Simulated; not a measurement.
The neodymium ion Nd2+, 58 electrons, occupied as [Xe] 4f4 (the NIST ground configuration).

Method: Dirac Kohn-Sham, LDA (Slater exchange, VWN5 correlation), spin-unpolarised, spherical densities, point nucleus; open shells fill j = l - 1/2 first; computed with a radial shooting solver on a logarithmic mesh with Libxc functionals.

Energy parts (Ry):
total: -19244.8286
kinetic: 20751.0925
electron-nucleus: -46983.2342
Hartree: 7419.0968
exchange-correlation: -431.7837

Orbitals (lengths in bohr, moments of r in powers of bohr; <r^-3> diverges for s and p1/2):
1s1/2: occ. 2; eigenvalue (Ry) -3184.902; <r^4> 1.530e-06; <r^2> 0.0007609; small-component weight 4.95e-02
2s1/2: occ. 2; eigenvalue (Ry) -515.7647; <r^4> 0.0002485; <r^2> 0.01199; small-component weight 1.08e-02
2p1/2: occ. 2; eigenvalue (Ry) -488.1883; <r^4> 0.0001553; <r^2> 0.008757; small-component weight 1.09e-02
2p3/2: occ. 4; eigenvalue (Ry) -450.0099; <r^4> 0.0001968; <r^2> 0.01001; <r^-3> 7944; small-component weight 1.02e-02
3s1/2: occ. 2; eigenvalue (Ry) -112.5779; <r^4> 0.009976; <r^2> 0.08115; small-component weight 3.35e-03
3p1/2: occ. 2; eigenvalue (Ry) -100.7794; <r^4> 0.009196; <r^2> 0.07610; small-component weight 3.29e-03
3p3/2: occ. 4; eigenvalue (Ry) -93.16183; <r^4> 0.01100; <r^2> 0.08349; <r^-3> 1631; small-component weight 3.10e-03
3d3/2: occ. 4; eigenvalue (Ry) -72.54455; <r^4> 0.008236; <r^2> 0.06767; <r^-3> 270.1; small-component weight 2.98e-03
3d5/2: occ. 6; eigenvalue (Ry) -70.89608; <r^4> 0.008707; <r^2> 0.06975; <r^-3> 243.8; small-component weight 2.92e-03
4s1/2: occ. 2; eigenvalue (Ry) -23.10241; <r^4> 0.2538; <r^2> 0.4172; small-component weight 1.05e-03
4p1/2: occ. 2; eigenvalue (Ry) -18.65186; <r^4> 0.2951; <r^2> 0.4434; small-component weight 9.77e-04
4p3/2: occ. 4; eigenvalue (Ry) -16.99029; <r^4> 0.3527; <r^2> 0.4848; <r^-3> 356.2; small-component weight 9.10e-04
4d3/2: occ. 4; eigenvalue (Ry) -9.66576; <r^4> 0.5372; <r^2> 0.5727; <r^-3> 49.12; small-component weight 7.56e-04
4d5/2: occ. 6; eigenvalue (Ry) -9.37255; <r^4> 0.5694; <r^2> 0.5895; <r^-3> 43.82; small-component weight 7.38e-04
4f5/2: occ. 4; eigenvalue (Ry) -1.09926; <r^4> 7.471; <r^2> 1.569; <r^-3> 5.026; small-component weight 3.75e-04
4f7/2: occ. 0; eigenvalue (Ry) -1.06919; <r^4> 8.044; <r^2> 1.622; <r^-3> 4.855; small-component weight 3.68e-04
5s1/2: occ. 2; eigenvalue (Ry) -3.93449; <r^4> 8.749; <r^2> 2.431; small-component weight 2.23e-04
5p1/2: occ. 2; eigenvalue (Ry) -2.73942; <r^4> 14.79; <r^2> 3.103; small-component weight 1.76e-04
5p3/2: occ. 4; eigenvalue (Ry) -2.51117; <r^4> 18.20; <r^2> 3.443; <r^-3> 48.39; small-component weight 1.59e-04
5d3/2: occ. 0; eigenvalue (Ry) -1.01728; <r^4> 97.05; <r^2> 7.580; <r^-3> 3.248; small-component weight 7.21e-05
5d5/2: occ. 0; eigenvalue (Ry) -0.99829; <r^4> 103.1; <r^2> 7.820; <r^-3> 2.872; small-component weight 6.98e-05
5f5/2: occ. 0; eigenvalue (Ry) -0.28754; <r^4> 5492; <r^2> 58.86; <r^-3> 0.09356; small-component weight 1.16e-05
5f7/2: occ. 0; eigenvalue (Ry) -0.28698; <r^4> 5556; <r^2> 59.24; <r^-3> 0.09540; small-component weight 1.18e-05
6s1/2: occ. 0; eigenvalue (Ry) -0.98408; <r^4> 306.9; <r^2> 14.59; small-component weight 4.28e-05
6p1/2: occ. 0; eigenvalue (Ry) -0.72165; <r^4> 618.8; <r^2> 20.58; small-component weight 3.20e-05
6p3/2: occ. 0; eigenvalue (Ry) -0.68696; <r^4> 728.4; <r^2> 22.36; <r^-3> 7.505; small-component weight 3.00e-05

The highest occupied level is 4f5/2 at -14.956 eV. The density falls to 0.001 e/bohr^3 at r = 3.60 bohr. Summed over all electrons, <r^2> = 42.02 bohr^2, which gives a Langevin (diamagnetic) susceptibility term of -33.3 x 10^-6 cm^3/mol.

Time and hardware: the run behind this needed 0.24 s of wall time on one thread (processor not recorded).
